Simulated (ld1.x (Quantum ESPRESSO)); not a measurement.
## vanadium: what ld1.x (Quantum ESPRESSO) 7.5 does with a changed input

Command:

```bash
ld1.x < V.in > V.out
```

Input:

```
&input
   title='V', zed=23., rel=1, dft='PBESOL', iswitch=3,
   config='[Ar] 3d3 4s2 4p0',
   nld=3, rlderiv=2.05, eminld=-7.0, emaxld=5.0, deld=0.02
 /
 &inputp
   pseudotype=3, zval=30.0, lpaw=.true., tm=.true., lloc=-1, rcloc=1.25,
   nlcc=.false.,
   which_augfun='PSQ', rmatch_augfun_nc=.true.,
   file_pseudopw='V.UPF', file_wfcaegen='ae.wfc', file_wfcncgen='nc.wfc', file_beta='beta', file_chi='chi', file_wfcusgen='us.wfc'
 /
6
3S  1  0   2.00   0.00  1.35  1.50  0.0
4S  2  0   2.00   0.00  1.35  1.50  0.0
3P  2  1   6.00   0.00  1.40  1.90  0.0
4P  3  1   0.00   0.00  1.40  1.90  0.0
3D  3  2   3.00   0.00  0.90  1.15  0.0
3D  3  2   0.00   0.40  0.90  1.15  0.0
 &test
   configts(1)='3s2 3p6 3d3 4s2 4p0'
 /
```

This is an input that runs to its end, with one change: valence charge typed as zval=30.0. The unchanged file is no sound one. The ghost test of this file was not conclusive. Its overlap operator is not positive definite in a basis up to 400 Ry (lowest eigenvalue p -1.97), so the file is unfit for use: the generalised eigenproblem breaks down once the basis is large enough, and its test numbers describe a broken file.

Question: How does the run end?

Answer: The program refuses the input: "ld1_readin: supplied ( 30.00) and calculated ( 13.00) valence charge do not match".

```
Program LD1 v.7.5

 %%%%%%%%%%%%%%%%%%%%%%%%%%%%%%%%%%%%%%%%%%%%%%%%%%%%%%%%%%%%%%%%%%%%%%%%%%%%%%
     Error in routine ld1_readin (1):
     supplied ( 30.00) and calculated ( 13.00) valence charge do not match
 %%%%%%%%%%%%%%%%%%%%%%%%%%%%%%%%%%%%%%%%%%%%%%%%%%%%%%%%%%%%%%%%%%%%%%%%%%%%%%

     stopping ...
```
